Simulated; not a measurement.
A nudged elastic band was laid between two geometries of CH6B2ClFSi (12 atoms, charge 0, multiplicity 1).

Computed with an electronic-structure code, RKS PBE-D4/STO-3G.

```yaml
movable_images: 5
climbing_image: yes
spring: 5.0 eV/Å²
optimiser: quadratic models (default)
start_path: through a guess of the saddle point
force_threshold: 0.05 eV/Å
iteration_limit: 60
end_points: relaxed
```

Image 0:

```xyz
12
Properties=species:S:1:pos:R:3
C 0.900 -1.795 -0.073
B 0.025 -0.753 -0.875
Cl -1.376 -1.401 -1.816
B 0.138 0.913 -0.758
F 0.771 1.692 -1.629
Si -0.760 1.714 0.846
H 0.497 -1.873 0.960
H 0.876 -2.812 -0.505
H 1.954 -1.472 0.026
H 0.165 1.708 1.974
H -1.923 0.934 1.246
H -1.190 3.091 0.639
```

Image 6:

```xyz
12
Properties=species:S:1:pos:R:3
C 1.105 -1.680 -0.080
B -0.026 -0.836 -0.791
Cl -1.468 -1.746 -1.394
B -0.119 0.833 -0.844
F 0.242 1.579 -1.883
Si -0.822 1.704 0.822
H 0.807 -1.857 0.976
H 1.244 -2.677 -0.537
H 2.079 -1.158 -0.055
H -1.707 0.812 1.557
H -1.547 2.940 0.556
H 0.289 2.030 1.708
```

Task: Which bonds break or form, and what moves?

Result: No bond is made or broken. The dihedral F5–B4–Si6–H11 goes from 149 to 31°.

Task: What energy profile does the band end with?

Result: It converged. The highest image is number 4 of 0 to 6, 0.004 eV above the ends, which have the same energy within 2 meV. The top lies less than 8 meV above the higher end, about what the thresholds resolve: that end is a shoulder or a very shallow well. A vibrational analysis at the climbing image gives no mode beyond 40i cm⁻¹: the surface is too flat there to confirm a saddle point. Limits of this set-up: minimal basis.

```json
{"image": "0", "path coordinate (Å)": "0.00", "energy (eV)": "0.000", "dihedral F5–B4–Si6–H11 (°)": "149"}
{"image": "1", "path coordinate (Å)": "0.92", "energy (eV)": "0.000", "dihedral F5–B4–Si6–H11 (°)": "130"}
{"image": "2", "path coordinate (Å)": "1.84", "energy (eV)": "0.001", "dihedral F5–B4–Si6–H11 (°)": "106"}
{"image": "3", "path coordinate (Å)": "2.77", "energy (eV)": "0.003", "dihedral F5–B4–Si6–H11 (°)": "85"}
{"image": "4", "path coordinate (Å)": "3.69", "energy (eV)": "0.004", "dihedral F5–B4–Si6–H11 (°)": "78"}
{"image": "5", "path coordinate (Å)": "4.59", "energy (eV)": "0.002", "dihedral F5–B4–Si6–H11 (°)": "55"}
{"image": "6", "path coordinate (Å)": "5.49", "energy (eV)": "0.001", "dihedral F5–B4–Si6–H11 (°)": "31"}
```

Task: What is the geometry of the highest image?

Result: 
```xyz
12
Properties=species:S:1:pos:R:3
C 1.134 -1.742 -0.180
B -0.002 -0.812 -0.763
Cl -1.510 -1.606 -1.363
B -0.012 0.863 -0.717
F 0.509 1.633 -1.668
Si -0.896 1.705 0.875
H 1.143 -1.652 0.927
H 1.008 -2.812 -0.424
H 2.134 -1.413 -0.522
H -1.046 0.756 1.968
H -2.230 2.173 0.518
H -0.156 2.854 1.383
```

Run time: 8.2 min on 1 CPU thread of a shared host.
